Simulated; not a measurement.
All-electron atom: Fl0.7+ in [Rn] 5f14 6d10 7s2 7p(up 1.3, down 0) (fractional occupations, a model configuration). Calculated with a radial shooting solver on a logarithmic mesh with Libxc functionals: scalar-relativistic Kohn-Sham, PBE, spin-polarised, spherical densities, finite nucleus; Fermi nuclear charge, rms radius 6.1 fm (estimated from 0.836 A^(1/3) + 0.57 fm).

Unscreened Slater integrals over Kohn-Sham orbitals (cm^-1). They are taken over the spin-up orbitals.

F0(7p,7p): 60240
F2(7p,7p): 32554
F0(7p,7s): 70317
G1(7p,7s): 33506
F0(7p,6d): 74200
F2(7p,6d): 24524
G1(7p,6d): 11213
G3(7p,6d): 8803.9
F0(7p,6p): 76572
F2(7p,6p): 16885
G0(7p,6p): 2436.3
G2(7p,6p): 3395.7
F0(7s,7s): 91899
F0(7s,6d): 103940
G2(7s,6d): 35458
F0(7s,6p): 111280
G1(7s,6p): 13243
F0(6d,6d): 128350
F2(6d,6d): 68353
F4(6d,6d): 45948
F0(6d,6p): 146530
F2(6d,6p): 72616
G1(6d,6p): 81940
G3(6d,6p): 51802
F0(6p,6p): 178400
F2(6p,6p): 97850

Derived for the open shells (J is the average intra-shell exchange parameter used in DFT+U). 7p: J = F2/5 = 6511 cm^-1.

The calculation behind this took 0.56 s of wall time on one thread (processor not recorded).
